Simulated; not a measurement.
Isolated molecules relaxed with PBE0-D4/def2-TZVP; ΔE leaves out vibrations. CCSD(T)/CBS adds triple-zeta CCSD(T) − MP2 to the extrapolated MP2 energy (def2 sets, frozen cores). DFT in def2-TZVPP. For As outer-core shells are correlated without core-valence functions, which leaves a few kJ/mol of doubt a bond. Scalar relativity is left out up to krypton. Each species was taken in one conformer, which may not be the lowest.

`C[As](C)[SiH3]` + `NC(N)O` → `NC(O)N[SiH3]` + `C[AsH]C`  (cleavage of the Si–As bond)

```tsv
level	ΔE (kcal/mol)
BLYP-D4	-4.0
CCSD/def2-TZVPP	-5.7
```

Problem. What does CCSD(T)/CBS give? (An estimate is asked.)

Solution. The program gave: -4.3 kcal/mol. The listed levels differ from it by 0.3, -1.4 kcal/mol.

Largest T1 diagnostic among the species: 0.011.

The D4 term adds +0.8 kcal/mol with B3LYP and +0.4 kcal/mol with PBE0; it sums over pairs of atoms, weighted by their polarisabilities, and B3LYP, whose exchange is more repulsive, gets the larger term. At CCSD(T), def2-SVP lies −1.9 kcal/mol from the extrapolated value and def2-TZVPP −0.8 kcal/mol.

B3LYP here is the variant with VWN-RPA as its local correlation; programs differ in this.

CCSD(T)/CBS has its own doubt, a few kJ/mol and more with outer-core shells, so smaller differences from it don't rank the levels.

Wall-clock times of runs on species here (10 to 13 atoms): BLYP-D4/def2-TZVPP single point (4 runs), 1.4 to 3 s each; CCSD(T)/def2-TZVPP single point (4 runs), 63 s to 4.5 min each. They ran on 2 to 4 threads of AMD EPYC 9B14 or Arm Neoverse V1 (where recorded). Some hosts were shared, so the times are rough. The program was a development build.
